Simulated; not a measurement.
Ho, 67 electrons, occupied as [Xe] 4f11 6s2.

Method: scalar-relativistic Kohn-Sham, PBE, spin-polarised, spherical densities, finite nucleus; open shells are filled with parallel spins first (spin-orbit coupling, left out, can overturn this in heavy ions); Fermi nuclear charge, rms radius 5.2022 fm; computed with a radial shooting solver on a logarithmic mesh with Libxc functionals.

Energy parts (eV):
| part | energy |
|---|---|
| total | -343277.70 |
| kinetic | 371178.72 |
| electron-nucleus | -841206.30 |
| Hartree | 134105.17 |
| exchange-correlation | -7355.28 |

Orbitals (lengths in bohr, moments of r in powers of bohr; r(90%) holds 90 % of the orbital's charge):
| orbital | occ. | eigenvalue (eV) | <r^4> | r(90%) |
|---|---|---|---|---|
| 1s up | 1 | -55487.44 | 9.255e-07 | 0.0376 |
| 1s down | 1 | -55487.44 | 9.255e-07 | 0.0376 |
| 2s up | 1 | -9281.415 | 0.0001447 | 0.136 |
| 2s down | 1 | -9281.387 | 0.0001447 | 0.136 |
| 2p up | 3 | -8223.403 | 0.0001095 | 0.127 |
| 2p down | 3 | -8223.383 | 0.0001095 | 0.127 |
| 3s up | 1 | -2073.440 | 0.005499 | 0.337 |
| 3s down | 1 | -2072.216 | 0.005491 | 0.337 |
| 3p up | 3 | -1750.026 | 0.005797 | 0.342 |
| 3p down | 3 | -1748.804 | 0.005786 | 0.342 |
| 3d up | 5 | -1339.325 | 0.004568 | 0.323 |
| 3d down | 5 | -1338.393 | 0.004556 | 0.323 |
| 4s up | 1 | -410.6107 | 0.1344 | 0.745 |
| 4s down | 1 | -407.9619 | 0.1344 | 0.745 |
| 4p up | 3 | -304.1577 | 0.1775 | 0.800 |
| 4p down | 3 | -301.5439 | 0.1778 | 0.800 |
| 4d up | 5 | -160.3068 | 0.2786 | 0.897 |
| 4d down | 5 | -157.7316 | 0.2803 | 0.898 |
| 5s up | 1 | -50.9657 | 5.005 | 1.84 |
| 5s down | 1 | -49.6832 | 5.164 | 1.85 |
| 5p up | 3 | -26.3027 | 10.96 | 2.24 |
| 5p down | 3 | -25.3928 | 11.50 | 2.26 |
| 4f up | 7 | -4.1579 | 3.708 | 1.47 |
| 6s up | 1 | -3.8297 | 562.9 | 6.02 |
| 6s down | 1 | -3.7511 | 589.6 | 6.09 |
| 4f down | 4 | -1.9304 | 6.514 | 1.56 |
| 6p up | 0 | -1.1592 | 2784 | 8.97 |
| 6p down | 0 | -1.1389 | 2922 | 9.08 |
| 5d up | 0 | -1.1329 | 653.3 | 6.06 |
| 5d down | 0 | -0.9616 | 847.5 | 6.47 |

The highest occupied level is 4f down at -1.930 eV. The electron density at the nucleus is 8.473e+05 e/bohr^3 (large components only). Spin moment in Bohr magnetons: 3.

Time and hardware: the run behind this took 0.34 s on one thread (processor not recorded).
